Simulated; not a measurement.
A set of 12 reactions (ligand exchange), with CCSD(T)/CBS values in kJ/mol:

```csv
reaction,ΔE
`N=[C](F)[GeH3]` + `N[SiH2]S` → `N[SiH2][S][GeH3]` + `N=CF`,-70.9
`C[SiH](F)Br` + H₂S → `C[SiH](F)S` + HBr,38.8
`N=CS[CH2][AlH2]` + CH₃NH₂ → `C[NH][AlH2]` + `CSC=N`,-95.4
`[F][GeH2][GeH3]` + `[OH][GeH3]` → `[F][GeH2][O][GeH3]` + GeH₄,-30.7
`CB(C)[SeH]` + PH₃ → `P[SeH]` + `CBC`,75.3
`N=C(Cl)BN` + NH₃ → `NBN` + `N=CCl`,-52.9
`BN[SiH2][SiH3]` + `COCN` → `BNCOC` + `N[SiH2][SiH3]`,-4.3
`[NH2][GeH2][SiH](N)O` + `N[SiH](F)S` → `N[Si@H](F)S[Si@@H](N)O` + `[NH2][GeH3]`,-76.1
`N[SiH](F)[O][SbH2]` + PH₃ → `N[SiH](F)P` + `[OH][SbH2]`,114.4
`BNCCN` + `CN[SiH2]Cl` → `BN(C)[SiH2]Cl` + `NCCN`,23.0
`[AlH2][N]1C[SiH2]1` + `O/C=N/[SiH3]` → `[AlH2][O]/C=N\[SiH3]` + `C1N[SiH2]1`,-1.9
`F[SiH](F)[NH][GeH3]` + `F[SiH]1CN1` → `F[SiH]1C[N]1[GeH3]` + `N[SiH](F)F`,-14.9
```

Gas-phase electronic energies from the program, PBE0-D4/def2-TZVP geometries. CCSD(T)/CBS adds triple-zeta CCSD(T) − MP2 to the extrapolated MP2 energy (def2 sets, frozen cores). This one scheme is used for every species. Double bonds are as drawn, so ΔE can hold a change between cis and trans. Functionals use def2-TZVPP. B3LYP here is the variant with VWN-RPA as its local correlation; programs differ in this. def2 core potentials past Kr. For Br, Ge, Sb, Se outer-core shells are correlated without core-valence functions, which leaves a few kJ/mol of doubt a bond. Scalar relativity is left out up to krypton. One conformer a species, not always the lowest. Close contacts that the SMILES don't draw, and that count in the energies: Al···S 2.51 Å in `N=CS[CH2][AlH2]`.

(1) Give the mean, mean absolute and largest difference (level minus CCSD(T)/CBS, kJ/mol) for: PBE-D4, r2SCAN-D4, PBE0-D4, B3LYP-D4, ωB97X-V, ωB97M-V, B2PLYP, r2SCAN, B3LYP, HF/def2-TZVPP, CCSD/def2-TZVPP, HF/def2-QZVPP, MP2/def2-QZVPP, CCSD/CBS(def2). (Estimate.)

The largest T1 diagnostic in the set is 0.015, for `[AlH2][O]/C=N\[SiH3]` (customary mark 0.02).

CCSD(T)/CBS is a level of theory with its own doubt, and the functionals carry their triple-zeta basis error, so these figures describe this set and don't rank the functionals.

Results:

(1) Computed: 
```json
{"level": "PBE-D4", "mean": "0.9", "mean absolute": "6.1", "largest": "-20.9"}
{"level": "r2SCAN-D4", "mean": "-0.2", "mean absolute": "2.4", "largest": "-5.5"}
{"level": "PBE0-D4", "mean": "-0.3", "mean absolute": "4.7", "largest": "-13.4"}
{"level": "B3LYP-D4", "mean": "-0.8", "mean absolute": "2.6", "largest": "-7.2"}
{"level": "ωB97X-V", "mean": "-1.1", "mean absolute": "2.5", "largest": "-7.3"}
{"level": "ωB97M-V", "mean": "-0.5", "mean absolute": "2.1", "largest": "-6.1"}
{"level": "B2PLYP", "mean": "-1.0", "mean absolute": "3.0", "largest": "-8.2"}
{"level": "r2SCAN", "mean": "-0.1", "mean absolute": "2.7", "largest": "-5.4"}
{"level": "B3LYP", "mean": "-0.7", "mean absolute": "5.7", "largest": "-12.0"}
{"level": "HF/def2-TZVPP", "mean": "-3.9", "mean absolute": "10.2", "largest": "-22.0"}
{"level": "CCSD/def2-TZVPP", "mean": "-0.1", "mean absolute": "2.8", "largest": "7.4"}
{"level": "HF/def2-QZVPP", "mean": "-4.3", "mean absolute": "10.7", "largest": "-23.2"}
{"level": "MP2/def2-QZVPP", "mean": "-1.5", "mean absolute": "3.0", "largest": "-7.5"}
{"level": "CCSD/CBS(def2)", "mean": "-0.3", "mean absolute": "1.9", "largest": "-5.1"}
```

Wall times of runs on species here (2 to 14 atoms): PBE-D4/def2-TZVPP single point (47 runs), 0.2 to 10 s each on 2 to 4 threads, plus one NVIDIA H100 GPU for 2 of the runs; B3LYP-D4/def2-TZVPP single point (47 runs), 0.25 to 15 s each on 2 to 4 threads, plus one NVIDIA H100 GPU for 2 of the runs; wB97X-V/def2-TZVPP single point (47 runs), 0.45 to 22 s each on 2 to 4 threads, plus one NVIDIA H100 GPU for 2 of the runs; CCSD(T)/def2-QZVPP single point (10 runs), 6 s to 5.7 min each on 2 to 4 threads, plus one NVIDIA H100 GPU for 3 of the runs; PBE0-D4/def2-TZVP relaxation (47 runs), 0.6 s to 3.9 min each on 2 to 4 threads, plus one NVIDIA H100 GPU for 2 of the runs; PBE0-D4/def2-TZVP vibrational analysis (36 runs), 2.9 s to 6.4 min each on 2 to 4 threads. They ran on various AMD EPYC, Arm Neoverse and Intel Xeon processors (where recorded). Some hosts and some GPUs were shared with other jobs. The program was a development build.
